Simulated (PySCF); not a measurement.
Molecule: SMILES [O]=[Mn](=[O])(=[O])[Cl], ClMnO3.

Geometry:
```tsv
atom	x (Å)	y (Å)	z (Å)
O1	-0.533	1.343	-0.657
Mn2	-0.137	0.022	0.016
O3	-0.879	-1.163	-0.611
O4	-0.362	0.082	1.532
Cl5	1.928	-0.278	-0.315
```

Geometry PBE0-D3(BJ)/def2-SVP throughout; GIAO in PySCF 2.14.0 with density-fitted response routines, gas phase, one conformer, non-relativistic; equivalent atoms averaged; basis pcSseg-2.

(1) How do the absolute shieldings σ depend on the functional? (ppm; last column core-seconds on shared hosts with different chips, so compare them loosely)

(2) Which nucleus moves most, in ppm?

## Answers

(1) 
| functional | kind | O1/O3/O4 | Mn2 | Cl5 | core-s |
| --- | --- | --- | --- | --- | --- |
| LDA | LDA | -1032.8 | -3448.9 | 305.2 | 39 |
| PBE | GGA | -1018.0 | -3449.9 | 359.3 | 45 |
| BLYP | GGA | -1043.4 | -3515.8 | 312.7 | 42 |
| BP86 | GGA | -1021.0 | -3456.8 | 347.2 | 41 |
| OPBE | GGA | -997.4 | -3429.9 | 383.0 | 53 |
| KT2 | GGA | -1008.4 | -3490.8 | 401.6 | 61 |
| KT3 | GGA | -1016.8 | -3520.3 | 379.2 | 64 |
| B97-D | GGA | -1042.8 | -3549.9 | 304.9 | 60 |
| B3LYP | global hybrid | -1398.5 | -4502.3 | 422.2 | 39 |
| PBE0 | global hybrid | -1470.5 | -4719.8 | 499.1 | 41 |
| mPW1PW91 | global hybrid | -1484.3 | -4748.0 | 486.5 | 42 |
| WP04 | global hybrid | -1386.4 | -4376.4 | 182.1 | 32 |
| B97-2 | global hybrid | -1404.5 | -4553.5 | 453.6 | 44 |
| BHandHLYP | global hybrid | -2334.5 | -7355.8 | 694.6 | 36 |
| CAM-B3LYP | range-separated hybrid | -1599.5 | -4668.0 | 609.2 | 46 |
| wB97X-D | range-separated hybrid | -1558.7 | -4701.8 | 610.6 | 44 |
| LC-wPBE | range-separated hybrid | -1597.2 | -4066.6 | 793.2 | 57 |

(2) Mn2 (Mn bonded to Cl, 3 O): from -7355.8 ppm with BHandHLYP to -3429.9 ppm with OPBE. The smallest spread is 611.1 ppm, at Cl5.

Hardware for the timed runs behind this: one thread of Intel Xeon Platinum 8375C (where recorded). Some machines were shared with other jobs.
